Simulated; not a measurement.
The numbers below are computed, except where a source is named.
All-electron atom: Hs XIV in [Rn] 5f9 (the NIST ground configuration).

Level of theory: scalar-relativistic Kohn-Sham, PBEsol, spin-polarised, spherical densities, finite nucleus; open shells are filled with parallel spins first (spin-orbit coupling, left out, can overturn this in heavy ions); Fermi nuclear charge, rms radius 5.97 fm (estimated from 0.836 A^(1/3) + 0.57 fm) (a radial shooting solver on a logarithmic mesh with Libxc functionals).

Energy parts (eV):
part                       energy
total                 -1155482.75
kinetic                1484267.50
electron-nucleus      -3015509.80
Hartree                 392537.66
exchange-correlation    -16778.11

Orbitals (lengths in bohr, moments of r in powers of bohr; <r^-3> diverges for s and p1/2):
| orbital | occ. | eigenvalue (eV) | <r^-3> |
|---|---|---|---|
| 1s up | 1 | -174323.9 | - |
| 1s down | 1 | -174323.9 | - |
| 2s up | 1 | -35061.88 | - |
| 2s down | 1 | -35061.82 | - |
| 2p up | 3 | -27080.27 | 97390 |
| 2p down | 3 | -27080.19 | 97390 |
| 3s up | 1 | -9484.918 | - |
| 3s down | 1 | -9483.595 | - |
| 3p up | 3 | -7342.809 | 25220 |
| 3p down | 3 | -7341.355 | 25230 |
| 3d up | 5 | -5936.972 | 2337 |
| 3d down | 5 | -5935.783 | 2337 |
| 4s up | 1 | -2829.203 | - |
| 4s down | 1 | -2828.311 | - |
| 4p up | 3 | -2134.101 | 7210 |
| 4p down | 3 | -2133.332 | 7209 |
| 4d up | 5 | -1598.582 | 627.0 |
| 4d down | 5 | -1597.710 | 626.9 |
| 4f up | 7 | -1086.903 | 147.0 |
| 4f down | 7 | -1085.594 | 147.0 |
| 5s up | 1 | -888.2402 | - |
| 5s down | 1 | -884.6170 | - |
| 5p up | 3 | -657.0768 | 2039 |
| 5p down | 3 | -652.7166 | 2048 |
| 5d up | 5 | -462.4142 | 158.1 |
| 5d down | 5 | -457.8064 | 158.5 |
| 5f up | 7 | -279.6280 | 28.09 |
| 5f down | 2 | -275.2016 | 27.98 |
| 6s up | 1 | -326.5722 | - |
| 6s down | 1 | -323.4341 | - |
| 6p up | 3 | -254.8494 | 530.4 |
| 6p down | 3 | -252.6983 | 519.9 |
| 6d up | 0 | -190.9481 | 37.91 |
| 6d down | 0 | -189.5945 | 37.17 |
| 7s up | 0 | -164.7829 | - |
| 7s down | 0 | -163.9766 | - |

The highest occupied level is 6p down at -252.70 eV. The spin density at the nucleus is -44.8 e/bohr^3 (1s 0.1, 2s -14.3, 3s -79.1, 4s 65.4, 5s -190.8, 6s 174.0). The density falls to 0.001 e/bohr^3 at r = 2.31 bohr. The electron density at the nucleus is 2.817e+07 e/bohr^3 (large components only). Spin moment in Bohr magnetons: 5. For comparison, the ionisation energy in NIST's Atomic Spectra Database is 285 eV (theoretical). In exact Kohn-Sham theory the highest level is minus the ionisation energy, but local and semilocal functionals leave it too shallow, through self-interaction and a potential that decays too fast; potentials with the right tail come closer.

The calculation behind this took 0.34 s of wall time on one thread (processor not recorded).
